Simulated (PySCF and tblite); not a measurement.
Results of a calculation; reference values are marked as such.
System: C5HBrN2O2, numbered as in [N:1]#[C:2][C:3](=[O:4])/[C:5]([Br:6])=[C:7](\[OH:8])[C:9]#[N:10].

For the rotation about the C7–O8 bond (torsion C5–C7–O8–H from 0° to 180°, rising): electronic barrier 11.22 kcal/mol, zero-point change -0.92 kcal/mol, thermal and entropy terms at 200 K a further -0.17 kcal/mol (symmetry numbers apart). The minimum is Cs, the saddle C1. Geometries: GFN2-xTB; energies: PBE0/pcSseg-1 + D3(BJ), IEF-PCM dimethylsulfoxide; zero-point and thermal terms from GFN2-xTB harmonic modes (soft modes blended into free rotors). Rate constants are transition-state-theory values, counting equivalent paths, without tunnelling. Programs: tblite and PySCF.

**Question.** How many equivalent paths lead out of the minimum?

**Answer.** 2: the symmetry number of the minimum is 1, that of the saddle displaced along its mode 1, and the displaced saddle is chiral while the minimum is not, which doubles the count.

**Question.** Work out the rate at 200 K.

**Answer.** ΔG‡ = 10.13 kcal/mol; k_B T/h = 4.2×10¹² s⁻¹; exp(−ΔG‡/RT) = 8.5×10⁻¹²; times 2 gives k = 71 s⁻¹.

Spin–orbit effects of heavy atoms on shieldings are missing.

Run time: the run behind this (11 atoms in its input) took 1.8 min of wall time on one thread of Arm Neoverse V1, with a peak memory of 0.99 GiB. The host was shared with other jobs, which can slow a run.
